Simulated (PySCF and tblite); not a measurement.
Results of a calculation; reference values are marked as such.
2 diastereomers of C₄H₅F₂N, numbered alike:

```json
{"isomer": "A", "SMILES": "[CH3:1][C@@H:2]([F:3])[C@H:4]([F:5])[C:6]#[N:7]", "descriptors (one enantiomer)": "2R, 4R"}
{"isomer": "B", "SMILES": "[CH3:1][C@H:2]([F:3])[C@H:4]([F:5])[C:6]#[N:7]", "descriptors (one enantiomer)": "2S, 4R"}
```

Protocol: conformer search, at most 6 conformers an isomer, GFN2-xTB geometries, energies PBE0/def2-SVP (IEF-PCM, cyclohexane) (D3(BJ) added where defined), GIAO shieldings KT2/pcSseg-1 (IEF-PCM, cyclohexane), weights at 298.15 K with GFN2-xTB thermal terms. Programs: PySCF with density fitting and tblite.

(1) What shifts does each isomer give (ppm)?

Shifts are unscaled: against experiment ¹³C can be off by 15 ppm or more and ¹H by 0.8 ppm.

Answers

(1) 
A: ¹H (against TMS): 5.73 (H4, 1H), 5.33 (H2, 1H), 1.69 (H1, 3H). ¹³C (against TMS): 109.9 (C6), 94.3 (C2), 85.2 (C4), 18.8 (C1).

B: ¹H (against TMS): 5.55 (H4, 1H), 5.30 (H2, 1H), 1.63 (H1, 3H). ¹³C (against TMS): 110.1 (C6), 96.6 (C2), 85.1 (C4), 17.6 (C1).

Run time: the calculation behind this (12 atoms in its input) took 5.8 min (wall time) on one thread of Arm Neoverse N1, with a peak memory of 0.88 GiB. The host was shared with other jobs.
